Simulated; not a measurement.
Reactions of `[SiH3]C1OC=CO1`.

Gas-phase electronic energies from the program, PBE0-D4/def2-TZVP geometries. CBS: MP2 limit from def2 TZ/QZ plus the TZ coupled-cluster correction, frozen cores. This one scheme is used for every species, atoms too. For atomizations the MP2-based limit and the directly extrapolated one differ by several kJ/mol either way, and by 10 to 25 for some Ge, Se and Sn compounds, so smaller differences from it don't rank the levels. DFT in def2-TZVPP. No spin–orbit coupling; open shells (•) take unrestricted orbitals. Spin–orbit coupling would lower the free atoms: a little for C, O, Si. Elements past krypton have def2 core potentials. For Cd, Sn, Te outer-core shells are correlated without core-valence functions, so the limit isn't a true one: a few kJ/mol of doubt a bond, and 10 to 20 or more in all where bonds break to atoms. Scalar relativity is left out up to krypton. One conformer a species, not always the lowest.

```tsv
reaction	CCSD(T)/CBS(def2) (kcal/mol)
`[SiH3]C1OC=CO1` → `C=C1C[SiH](O)O1`	-83.8
`[SiH3]C1OC=CO1` + `[OH][Cd][Cl]` → `[SiH3][O][Cd][Cl]` + `C1=COCO1`	?
`[SiH3]C1OC=CO1` + H₂ → `C1=COCO1` + SiH₄	-10.4
`[SiH3]C1OC=CO1` → `C1=COCO1` + `[SiH2]`	?
`[SiH3]C1OC=CO1` + `NC(O)(F)F` → `OC(F)(F)N[SiH3]` + `C1=COCO1`	?
`[SiH3]C1OC=CO1` + `[SH][SnH3]` → `[SiH3][S][SnH3]` + `C1=COCO1`	-21.2
`[SiH3]C1OC=CO1` + `C[NH][ZnH]` → `C[N]([SiH3])[ZnH]` + `C1=COCO1`	-20.7
`[SiH3]C1OC=CO1` + `OB1N[SiH2]1` → `[SiH3]OB1N[SiH2]1` + `C1=COCO1`	-28.8
`[SiH3]C1OC=CO1` → 3 C• + 6 H• + 2 O• + Si•	1120.4
`[SiH3]C1OC=CO1` + `OC[TeH]` → `[SiH3]OC[TeH]` + `C1=COCO1`	-25.9
```

Fill in the missing values. (Estimate.)

Computed: `[SiH3]C1OC=CO1` + `[OH][Cd][Cl]` → `[SiH3][O][Cd][Cl]` + `C1=COCO1`: -30.7 kcal/mol; `[SiH3]C1OC=CO1` → `C1=COCO1` + `[SiH2]`: +50.8 kcal/mol; `[SiH3]C1OC=CO1` + `NC(O)(F)F` → `OC(F)(F)N[SiH3]` + `C1=COCO1`: -16.8 kcal/mol.

Largest T1 diagnostic: 0.015, for `C[NH][ZnH]`.

Wall-clock times of runs on species here (2 to 12 atoms): PBE0-D4/def2-TZVPP single point (18 runs), 0.05 to 4.8 s each; PBE0-D4/def2-TZVP relaxation (18 runs), 0.15 s to 3.1 min each; PBE0-D4/def2-TZVP vibrational analysis (14 runs), 0.15 s to 2.8 min each; CCSD(T)/def2-TZVPP single point (16 runs), 0.1 s to 5.4 min each. They ran on 2 to 4 threads of various AMD EPYC, Arm Neoverse and Intel Xeon processors (where recorded). Some hosts were shared with other jobs. The program was a development build.
